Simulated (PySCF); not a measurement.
Input for PySCF:
```python
from pyscf import gto, scf, dft

mol = gto.Mole()
mol.atom = '''
    C    -2.02710707   -1.59725888    0.34700618
    C    -1.02880172   -0.45301862    0.56166129
    C    -1.64092248    0.88290346    0.19633512
    C     0.22064222   -0.69947597   -0.28703456
    C     1.24750457    0.39780181   -0.01819008
    C     2.62679557    0.06941484   -0.56263552
    O     0.86172848    1.64434124   -0.09320444
    H    -1.58715923   -2.54675061    0.64155769
    H    -2.91896676   -1.42676290    0.94471751
    H    -2.31757531   -1.65885591   -0.69948011
    H    -0.73359141   -0.43684547    1.61579681
    H    -2.13147259    0.85266467   -0.77403501
    H    -2.32410619    1.25905767    0.95208232
    H    -0.78146328    1.59319678    0.11443064
    H    -0.05850937   -0.70929999   -1.35207859
    H     0.67275280   -1.66213613   -0.04469136
    H     3.30615374    0.87232885   -0.28969154
    H     2.62016321   -0.02585255   -1.65484270
    H     2.97127975   -0.86767403   -0.13098446
'''
mol.basis = 'def2-svpd'
mol.spin = 2
mol.verbose = 4
mol.build()

mf = dft.UKS(mol)
mf.xc = 'm062x'
mf = mf.density_fit(auxbasis='def2-universal-jkfit')
mf.kernel()
```

Task: What does this run give for the Mulliken (on the basis functions themselves) charges in atom order, number of basis functions, total energy, nuclear repulsion energy?

Result: 
| Property | Result |
|---|---|
| Mulliken (on the basis functions themselves) charges in atom order | C1 1.00, C2 -1.81, C3 1.11, C4 0.22, C5 -0.34, C6 0.61, O7 -0.43, H8 0.02, H9 -0.06, H10 0.09, H11 -0.29, H12 0.10, H13 -0.01, H14 -0.30, H15 0.10, H16 -0.14, H17 -0.05, H18 0.10, H19 0.09 |
| number of basis functions | 239 |
| total energy | -310.5845 Eh |
| nuclear repulsion energy | 315.2473 Eh |

These values belong to a triplet of 4-methylpentan-2-one (`mol.spin = 2`), an excited state, since the ketone's ground state is a closed-shell singlet. The SCF solution isn't shown to be the lowest triplet. The large Mulliken charges on the alkyl carbons, such as -1.81 on C2, are artefacts of the diffuse basis functions and don't show real charge transfer.

Task: Roughly what does it cost on one core?

Result: very roughly 2.5 core-minutes.
